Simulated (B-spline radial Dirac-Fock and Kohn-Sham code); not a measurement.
# Total and shell-resolved photoionisation of Cf

System: neutral californium, [Rn] 5f10 7s2.

The run's input, task.json:

```json
{"items": [{
  "Z": 98,
  "q": 0,
  "cfg": [[1, 0, 2], [2, 0, 2], [2, 1, 6], [3, 0, 2], [3, 1, 6], [3, 2, 10], [4, 0, 2], [4, 1, 6], [4, 2, 10], [4, 3, 14], [5, 0, 2], [5, 1, 6], [5, 2, 10], [5, 3, 10], [6, 0, 2], [6, 1, 6], [7, 0, 2]],
  "A": 251,
  "rrms": 5.8435,
  "do": ["binding", "quiet", "photo", "scan"],
  "hv": [21.22, 40.81, 60, 80, 100, 150, 200, 300, 400, 600, 800, 1000, 1253.6, 1486.9, 2000, 2984.4, 4000, 5414.7, 6000, 8047.8, 9251.7, 12000, 15000, 17479.3, 22162.9, 30000, 40000, 59318.2, 80000, 100000, 150000, 200000]
}]}
```

Launch: `python xray_run.py task.json out`

Calculated with a radial B-spline solver, using independent-particle photoionisation in a Dirac-Hartree-Slater potential with a Latter tail, all multipoles, thresholds from Dirac-Fock ΔSCF.

Computed thresholds (eV): K 134939.6, L1 26023.8, L2 25112.1, L3 19909.9, M1 6772.7, M2 6358.6, M3 5130.3, M4 4490.3, M5 4253.5, N1 1825.2, N2 1634.2, N3 1301.1, N4 1000.2, N5 940.4, N6 542.4, N7 526.6, O1 426.0, O2 346.7, O3 263.6, O4 145.5, O5 133.0, O6 7.73, O7 5.99, P1 64.12, P2 38.67, P3 25.27, Q1 5.19.

| photon energy (eV) | total (b) | K (%) | L (%) | M (%) | N (%) | O (%) | P (%) | Q (%) | tabulated (b) |
| --- | --- | --- | --- | --- | --- | --- | --- | --- | --- |
| 21.22 | 4.441e+06 | – | – | – | – | 91.4 | – | 8.6 | – |
| 60 | 2.137e+07 | – | – | – | – | 83.2 | 16.6 | 0.1 | – |
| 80 | 1.979e+07 | – | – | – | – | 91.4 | 8.5 | 0.1 | – |
| 100 | 1.459e+07 | – | – | – | – | 93.9 | 6.1 | 0.1 | – |
| 150 | 6.530e+06 | – | – | – | – | 94.9 | 5.0 | 0.1 | – |
| 200 | 1.828e+06 | – | – | – | – | 89.9 | 9.8 | 0.2 | – |
| 300 | 807900 | – | – | – | – | 88.5 | 11.3 | 0.3 | – |
| 400 | 876700 | – | – | – | – | 92.9 | 6.9 | 0.2 | – |
| 600 | 1.475e+06 | – | – | – | 49.3 | 48.2 | 2.4 | 0.1 | – |
| 800 | 3.966e+06 | – | – | – | 85.8 | 13.6 | 0.6 | 0.0 | – |
| 1000 | 3.124e+06 | – | – | – | 86.4 | 13.0 | 0.6 | 0.0 | – |
| 1253.6 | 2.246e+06 | – | – | – | 86.5 | 12.9 | 0.6 | 0.0 | 2.267e+06 |
| 1486.9 | 1.725e+06 | – | – | – | 86.8 | 12.6 | 0.6 | 0.0 | 1.719e+06 |
| 2000 | 964800 | – | – | – | 86.1 | 13.2 | 0.7 | 0.0 | 957700 |
| 2984.4 | 401400 | – | – | – | 84.4 | 14.7 | 0.9 | 0.0 | 397200 |
| 4000 | 204800 | – | – | – | 83.4 | 15.6 | 1.0 | 0.0 | 202600 |
| 5414.7 | 365700 | – | – | 72.8 | 22.4 | 4.5 | 0.3 | 0.0 | 366000 |
| 6000 | 282200 | – | – | 72.4 | 22.6 | 4.6 | 0.4 | 0.0 | 282000 |
| 8047.8 | 150600 | – | – | 74.6 | 20.6 | 4.4 | 0.4 | 0.0 | 149600 |
| 9251.7 | 106400 | – | – | 74.6 | 20.5 | 4.5 | 0.4 | 0.0 | 105600 |
| 12000 | 55210 | – | – | 74.5 | 20.3 | 4.6 | 0.5 | 0.0 | 54800 |
| 15000 | 31250 | – | – | 74.3 | 20.3 | 4.8 | 0.5 | 0.0 | 31140 |
| 17479.3 | 21140 | – | – | 74.2 | 20.3 | 4.8 | 0.6 | 0.0 | 20990 |
| 22162.9 | 26340 | – | 56.5 | 32.3 | 8.8 | 2.1 | 0.3 | 0.0 | 26020 |
| 30000 | 19700 | – | 73.7 | 19.5 | 5.3 | 1.3 | 0.2 | 0.0 | 19760 |
| 40000 | 9459 | – | 74.2 | 19.1 | 5.2 | 1.3 | 0.2 | 0.0 | 9493 |
| 59318.2 | 3385 | – | 74.6 | 18.7 | 5.1 | 1.3 | 0.2 | 0.0 | 3394 |
| 80000 | 1533 | – | 74.8 | 18.6 | 5.1 | 1.3 | 0.2 | 0.0 | 1538 |
| 100000 | 845.9 | – | 74.9 | 18.5 | 5.1 | 1.3 | 0.2 | 0.0 | 848.6 |
| 150000 | 1145 | 75.0 | 18.8 | 4.6 | 1.3 | 0.3 | 0.1 | 0.0 | 1164 |
| 200000 | 555.6 | 75.9 | 18.1 | 4.4 | 1.2 | 0.3 | 0.1 | 0.0 | 562.9 |

Tabulated values: Elam, Ravel and Sieber (2002) photoabsorption table (xraylib 4.2).

Q: With what power of the photon energy does the total fall between 150000 and 200000 eV?

A: As E^-2.51. The non-relativistic Born limit for an s electron far above threshold is E^-3.5; near threshold and at relativistic energies the fall is slower.
